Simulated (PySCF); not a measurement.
Job file and geometry (Å, from GFN2-xTB) of an NMR shielding run on SMILES Cl[C]([GeH2][F])(CCl)CCl, C$_{3}$H$_{6}$Cl$_{3}$FGe, PySCF, GIAO PBE0/pcSseg-1 NMR shielding, non-relativistic, gas phase; density fitting, a coarse starting grid and PySCF grid level 2 are the driver's defaults:

```
$ OMP_NUM_THREADS=1 python probes_run.py task.json out

{"job": {"kind": "nmr", "xc": "PBE0", "basis": "pcSseg-1"}, "charge": 0, "multiplicity": 1}
F     -2.629111    -0.867135    -0.156644
Ge    -1.105362    -0.975126    -0.994951
C      0.210207    -0.192122     0.331622
Cl     0.394262    -1.467532     1.567564
C      1.550730     0.083176    -0.302490
Cl     2.746511     0.660296     0.893149
C     -0.391534     1.029457     0.986156
Cl    -1.002014     2.056626    -0.318594
H     -1.370556    -0.255978    -2.291520
H     -0.913311    -2.462329    -1.102945
H      1.453611     0.863300    -1.059318
H      1.963799    -0.821766    -0.748265
H      0.337464     1.594318     1.568606
H     -1.245373     0.754344     1.605465
```

Question: What does the program print?

Answer: 
```
coarse grid: 62040 points
cycle   1  E = -3674.0234702305  dE =  1.868e-01  |g| = 1.083e+00  |ddm| = 3.647e+00
cycle   2  E = -3673.7972644833  dE =  2.262e-01  |g| = 1.581e+00  |ddm| = 1.856e+00
cycle   3  E = -3674.1433615512  dE = -3.461e-01  |g| = 2.550e-01  |ddm| = 1.327e+00
cycle   4  E = -3674.1529889458  dE = -9.627e-03  |g| = 7.055e-02  |ddm| = 2.070e-01
cycle   5  E = -3674.1535088566  dE = -5.199e-04  |g| = 1.302e-02  |ddm| = 5.285e-02
cycle   6  E = -3674.1535365314  dE = -2.767e-05  |g| = 5.979e-03  |ddm| = 1.856e-02
cycle   7  E = -3674.1535445567  dE = -8.025e-06  |g| = 1.336e-03  |ddm| = 7.254e-03
final grid: 125736 points
cycle   8  E = -3674.1535091550  dE =  1.902e-07  |g| = 1.779e-03  |ddm| = 3.448e-03
cycle   9  E = -3674.1535081440  dE =  1.011e-06  |g| = 2.748e-03  |ddm| = 4.365e-03
cycle  10  E = -3674.1535098554  dE = -1.711e-06  |g| = 2.275e-04  |ddm| = 2.781e-03
cycle  11  E = -3674.1535098656  dE = -1.016e-08  |g| = 4.769e-05  |ddm| = 2.614e-04
cycle  12  E = -3674.1535098660  dE = -3.929e-10  |g| = 8.744e-06  |ddm| = 4.097e-05
converged SCF energy = -3674.1535098660

GIAO shielding tensors (ppm)
atom      isotropic    diamagn.    paramagn.     s11        s22        s33       span
  0 F      432.655     475.065     -42.410    401.568    416.351    480.045     78.477
  1 Ge    1307.308    2752.878   -1445.571   1241.953   1273.790   1406.180    164.227
  2 C      115.089     248.079    -132.989     99.777    104.438    141.054     41.277
  3 Cl     739.415    1147.178    -407.763    525.066    670.256   1022.923    497.858
  4 C      133.049     243.657    -110.608     99.335    139.569    160.243     60.908
  5 Cl     891.690    1145.531    -253.841    753.844    837.905   1083.320    329.476
  6 C      137.189     245.301    -108.112    108.261    130.957    172.347     64.086
  7 Cl     822.425    1146.991    -324.566    619.008    824.788   1023.479    404.471
  8 H       25.658      27.111      -1.453     19.164     21.355     36.454     17.290
  9 H       26.369      27.572      -1.203     20.055     21.605     37.447     17.391
 10 H       27.187      28.009      -0.823     21.394     28.378     31.788     10.394
 11 H       27.957      28.428      -0.471     20.929     29.157     33.784     12.855
 12 H       27.238      28.327      -1.088     22.239     27.759     31.717      9.478
 13 H       27.666      28.999      -1.333     22.998     27.810     32.191      9.193
```

Relativistic effects, spin–orbit coupling among them, are left out; they matter for Ge and for the light atoms bonded to it.

Size and cost of the density-fitted run: 211 basis functions, 83 s wall time on 1 thread of an Arm Neoverse N1, shared host; peak memory 0.88 GiB.
